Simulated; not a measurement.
**Relative stability**

The two ends of one reaction step of C2H9NSi, singlet (PBE0-D4/def2-TZVP).

A:

```xyz
13
angstrom
Si -0.6780 -0.6214 0.6070
C 1.0413 -0.8531 1.2948
H -1.4104 -1.9148 0.5229
N -0.6229 -0.0133 -1.0017
C -0.0652 1.2749 -1.3514
H -1.4227 0.2660 1.5572
H 1.5812 0.0958 1.3468
H 1.6203 -1.5424 0.6766
H 0.9901 -1.2559 2.3099
H -1.3563 -0.3120 -1.6244
H -0.7598 2.1131 -1.2028
H 0.2634 1.2895 -2.3947
H 0.8190 1.4737 -0.7401
```

B:

Si1  (-0.908, -0.842, 1.094)
C2  (0.986, -0.701, 1.408)
H3  (-0.459, -1.092, -1.356)
N4  (-0.824, -0.289, -0.852)
C5  (-0.101, 0.933, -1.235)
H6  (-1.274, 0.606, 1.440)
H7  (1.463, 0.252, 1.163)
H8  (1.535, -1.509, 0.913)
H9  (1.129, -0.858, 2.483)
H10  (-1.801, -0.217, -1.120)
H11  (-0.499, 1.760, -0.650)
H12  (-0.197, 1.148, -2.302)
H13  (0.951, 0.811, -0.985)
(Å)

Computed with an electronic-structure code (basis: def2-TZVPP); correlated methods freeze the cores. B3LYP uses VWN-RPA correlation.

**Question.** Which structure is lower at CCSD(T), and by how much? (An estimate is asked for; the value comes from the calculation.)

**Answer.** By the calculation: A, by 157.0 kJ/mol (electronic energy, against the other). By their contacts, A is C₂H₉NSi (CN[SiH2]C) and B is C₂H₉NSi ([CH3][NH2][SiH][CH3]).

All methods give the same order:

```tsv
method	E(B) − E(A) (kJ/mol)
SPW92	144.1
PBE-D4	145.2
BLYP-D4	149.2
r2SCAN-D4	164.9
B97M-V	157.8
PBE0-D4	155.7
B3LYP-D4	158.8
r2SCAN0-D4	168.4
BHLYP-D4	170.7
CAM-B3LYP-D4	166.8
wB97X-V	167.3
wB97M-V	156.1
B2PLYP	165.3
PBE-QIDH	167.0
RPA on PBE	151.6
HF	185.4
MP2	168.2
CCSD	160.9
CCSD(T)	157.0
```

T1 diagnostic: at most 0.011.

Labels in which every atom is bracketed show which atoms are joined, not bond orders.

For scale, one of the runs: CCSD(T)/def2-TZVPP, 261 basis functions (an equivalent command: `dft run in.yaml --threads 4`). Time: 2.1 min of wall clock on 4 CPU threads; the host was shared. Peak host memory: 6.2 GiB.
